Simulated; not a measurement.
`CCP(C)C` + `CB(C)[SiH3]` → `CCB(C)[SiH3]` + `CP(C)C`  (formal exchange of groups at a C–C bond)

Isolated molecules relaxed with PBE0-D4/def2-TZVP; ΔE leaves out vibrations. CCSD(T)/CBS is the MP2 limit (def2-TZVPP, def2-QZVPP) plus CCSD(T) − MP2 in def2-TZVPP, frozen cores. Functionals use def2-TZVPP. Each species was taken in one conformer, which may not be the lowest.

```json
{"species": "`CCP(C)C`", "PBE0 energy (Eh)": "-500.15080"}
{"species": "`CB(C)[SiH3]`", "PBE0 energy (Eh)": "-395.74137"}
{"species": "`CCB(C)[SiH3]`", "PBE0 energy (Eh)": "-435.01540"}
{"species": "`CP(C)C`", "PBE0 energy (Eh)": "-460.87415"}
```

(1) Work out ΔE.

Largest T1 diagnostic among the species: 0.011.

## Answers

(1) ΔE = (-435.01540) + (-460.87415) − (-500.15080) − (-395.74137) = 0.00262 Eh = +6.9 kJ/mol. CCSD(T)/CBS gives +6.4 kJ/mol.

Wall-clock times of runs on species here: CCSD(T)/def2-TZVPP single point (4 runs), 86 s to 16 min each. They ran on 4 threads of various Arm Neoverse and Intel Xeon processors. Shared hosts; development build.
